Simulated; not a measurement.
The numbers below are computed, except where a source is named.
Spin polarisation of the 6d9 shell in neutral darmstadtium. Start: [Rn] 5f14 6d(up 4.5, down 4.5) 7s(up 0.5, down 0.5); electrons of 6d are moved from spin down to spin up, other shells keep equal spins. Code: a radial shooting solver on a logarithmic mesh with Libxc functionals. Model: scalar-relativistic Kohn-Sham, r2SCAN, spin-polarised, spherical densities, finite nucleus; meta-GGA in the generalised Kohn-Sham scheme; Fermi nuclear charge, rms radius of each element as measured or else 0.836 A^(1/3) + 0.57 fm.

moment (Bohr magnetons)	E - E(0) (eV)	e(6d up) (eV)	e(6d down) (eV)	7s down minus up (eV)
0	0.000	-5.839	-5.839	0.000
0.25	-0.011	-5.925	-5.752	0.137
0.5	-0.043	-6.008	-5.664	0.273
0.75	-0.097	-6.090	-5.573	0.410
1	-0.172	-6.170	-5.481	0.547

At moment 1 the spin-polarisation energy is -0.172 eV and the 6d exchange splitting 0.689 eV, that is 0.689 eV per Bohr magneton; E = -I m^2/4 would give I = 0.689 eV.

Run times: 5 timed runs behind this needed 0.34 s of wall time each, on one thread (processor not recorded).
